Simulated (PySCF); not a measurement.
Computed properties of C₂H₄FNOSi, SMILES FC[SiH2]N=C=O

C₂H₄FNOSi, SMILES O=C=N[SiH2]CF. Geometry: B3LYP-D3(BJ)/def2-SVP. This is a generated structure with no PubChem entry under its InChIKey; it may be hypothetical. One conformer was computed; it need not be the lowest. All values are computed for the isolated molecule unless a solvent is named; none is compared with measurement here.

**Structure.** All 24 harmonic modes at B3LYP-D3(BJ)/def2-SVP (PySCF) are real, so it is a minimum. With heavy atoms numbered as in [O:1]=[C:2]=[N:3][SiH2:4][CH2:5][F:6], the shortest bond between them is O1–C2 at 1.171 Å and the longest Si4–C5 at 1.897 Å.

**Vibrations.** The strongest infrared lines (harmonic, unscaled, degenerate partners summed) lie at 2456 cm⁻¹ (1492 km/mol, C 69 %, N 19 %, O 11 %), 918 cm⁻¹ (299 km/mol, H 80 %, Si 13 %), 956 cm⁻¹ (159 km/mol, H 93 %). The softest mode is at 36 cm⁻¹ and the zero-point energy is 38.3 kcal/mol.

**Electronic structure.** r2SCAN/def2-TZVP (PySCF) places the frontier levels at -7.38 and -0.33 eV, a gap of 7.05 eV, and gives a dipole moment of 2.93 D and a mean polarisability of 58.9 bohr³. PBE/def2-TZVP (PySCF) at the same geometry gives -7.07 and -0.72 eV, so its gap is 0.70 eV narrower. An orbital gap is neither the optical nor the fundamental gap.

**Excitations.** TDA-ωB97X/def2-SVPD (PySCF) has S1 at 7.36 eV (168 nm, f = 0.000, dark); the most intense of the 10 singlets computed lies at 8.56 eV (f = 0.21). T1 (TDA) is at 6.71 eV, 0.65 eV under S1. TDA-PBE/def2-SVPD (PySCF) puts S1 at 6.51 eV. No vertical singlet excitation falls in the visible range (under 3.1 eV).

**NMR.** GIAO shifts at PBE0/pcSseg-1 (PySCF) (non-relativistic, atoms alike by connectivity averaged): ¹³C from 80.9 to 130.2 ppm against TMS; ¹H from 4.9 to 5.1 ppm against TMS; ²⁹Si at -47.8 ppm against TMS; ¹⁹F at -300.2 ppm against CFCl3.
